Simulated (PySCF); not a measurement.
## Vertical ionisation from total energies

System: F2Sn (SMILES [F][Sn][F]), singlet, geometry from GFN2-xTB (such geometries of metal compounds can be far from the true shape) (all electrons, no relativity). Level: PySCF with CAMB3LYP/STO-3G. Sums are taken with unrounded values, so a last digit can differ.

Total energies at one geometry, open shells unrestricted:

| state | E (Eh) |
|---|---|
| charge +0, multiplicity 1 | -6162.17346 |
| charge +1, multiplicity 2 | -6161.95063 |
| charge +0, multiplicity 3 | -6162.10251 |

The neutral's highest filled level lies at -4.25 eV.

Question: Work out the vertical ionisation energy, the singlet-triplet gap and compare with the orbital energy.

Answer: IP = E(+1) - E(0) = 0.22283 Eh × 27.2114 eV/Eh = 6.06 eV. The triplet lies 0.07095 Eh = 1.93 eV above the singlet. The orbital estimate -ε(HOMO) = 4.25 eV lies 1.81 eV below this method's own energy difference; for the exact functional the two agree, and approximate functionals without full exact exchange at long range, CAM-B3LYP among them, usually put the level too high. All are values of this method in this basis, for the states on which the SCF converged; none is measured. STO-3G is a minimal basis, far too small to give the real molecule's ionisation energy or singlet-triplet gap.
